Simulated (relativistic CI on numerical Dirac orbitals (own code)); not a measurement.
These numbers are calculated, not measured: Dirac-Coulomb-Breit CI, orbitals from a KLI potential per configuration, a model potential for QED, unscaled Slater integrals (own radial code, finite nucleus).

CI space (outside the closed core [Kr] 4d10): 4f14.5s2.5p2, 4f14.5s.5p3, 4f14.5s2.5p.5d, 4f14.5p4, 4f14.5s2.5d2, 4f14.5s2.5p.5f, 4f14.5s.5p2.5d, 4f14.5s2.5p.5g, 4f14.5s.5p2.5f, 4f14.5s2.5f2, 4f14.5p2.5d2, 4f12.5s2.5p4, 4f14.5p3.5d, 4f14.5s2.5d.5f, 4f13.5s2.5p3, 4f14.5s.5p2.5g, 4f14.5s.5p.5d2, 4f14.5s2.5p.6s, 4f13.5s.5p4, 4f14.5s2.5g2, 4f14.5s2.5d.6s, 4f14.5p2.5f2, 4f14.5s2.5p.6p, 4f14.5s2.5d.5g, 4f14.5p3.5f, 4f14.5s.5p.5d.5f, 4f13.5s.5p3.5d, 4f14.5p3.6s, 4f14.5s2.5f.6s, 4f13.5s2.5p.5d2, 4f14.5s.5p.5d.6s, 4f13.5s2.5p2.5d, 4f14.5s.5p2.6s, 4f14.5s2.5p.6d, 4f14.5p2.5g2, 4f14.5s2.6s2. Levels of other configurations are missing.

At this charge energies of transitions that change n are usually good to better than 1 %, and those within a shell (Δn = 0) to a few per cent.

Outline of the computed level scheme of Lr XL. Lowest level of each configuration: 4f14.5s2.5p2 3P_0 at 0.000 eV; 4f14.5s.5p3 3P°_2 at 239.030 eV; 4f14.5s2.5p.5d 3F°_2 at 288.177 eV; 4f14.5s.5p2.5d 3D_1 at 380.067 eV; 4f14.5s2.5p.5f 3G_3 at 491.038 eV; 4f14.5p4 3P_2 at 492.994 eV; 4f13.5s2.5p3 3G_5 at 500.339 eV.

Some strong electric-dipole decays among the lowest 45 levels: 4f14.5s2.5p.5d 3D°_1 → 4f14.5s2.5p2 3P_0 (4.3e+12 s⁻¹); 4f14.5s2.5p.5d 3P°_0 → 4f14.5s2.5p2 3P_1 (3.1e+12 s⁻¹); 4f14.5s2.5p.5d 3F°_3 → 4f14.5s2.5p2 1D_2 (2.9e+12 s⁻¹); 4f14.5s2.5p.5d 3P°_1 → 4f14.5s2.5p2 3P_1 (2.7e+12 s⁻¹); 4f14.5s2.5p.5d 3D°_2 → 4f14.5s2.5p2 1D_2 (2.1e+12 s⁻¹); 4f14.5s.5p3 1D°_2 → 4f14.5s2.5p2 1D_2 (2.0e+12 s⁻¹); 4f14.5s.5p3 3S°_1 → 4f14.5s2.5p2 1D_2 (1.6e+12 s⁻¹); 4f14.5s2.5p.5d 3D°_2 → 4f14.5s2.5p2 3P_1 (1.6e+12 s⁻¹).

LS names give the leading component of a level, which can be under half, so a name can repeat, a term be missing and a line seem to break the LS rules.

The calculation behind this needed 6.4 s of wall time on one thread (processor not recorded).
